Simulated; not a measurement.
Q: Ionisation ladder of astatine, from At70+ to At80+ (ions without a valid solution omitted). Each ion is in the ground configuration listed by NIST, and IE = E(next ion) - E(this ion). Calculated with a radial shooting solver on a logarithmic mesh with Libxc functionals: scalar-relativistic Kohn-Sham, SCAN, spin-polarised, spherical densities, finite nucleus; open shells are filled with parallel spins first (spin-orbit coupling, left out, can overturn this in heavy ions); meta-GGA in the generalised Kohn-Sham scheme; Fermi nuclear charge, rms radius 5.5391 fm.

species  configuration  IE, Delta-SCF (eV)  <r> HOMO (bohr)
At70+     [Ne] 3s2 3p3              8705.1            0.154
At71+     [Ne] 3s2 3p2              8847.0            0.153
At72+     [Ne] 3s2 3p1              8985.7            0.153
At75+             [Ne]               21984           0.0577
At76+     [He] 2s2 2p5                   ?           0.0574
At77+     [He] 2s2 2p4               22730           0.0572
At78+     [He] 2s2 2p3                   ?           0.0567
At79+     [He] 2s2 2p2                   ?           0.0565
At80+     [He] 2s2 2p1                   ?           0.0562

Estimate the withheld Delta-SCF values.

A: At76+: 22364 eV (NIST 21600); At78+: 23274 eV (NIST 22420); At79+: 23663 eV (NIST 25580); At80+: 24040 eV (NIST 26090).

Run times: 11 timed runs behind this needed 0.08 to 0.15 s of wall time each (median 0.1 s), on one thread (processor not recorded).
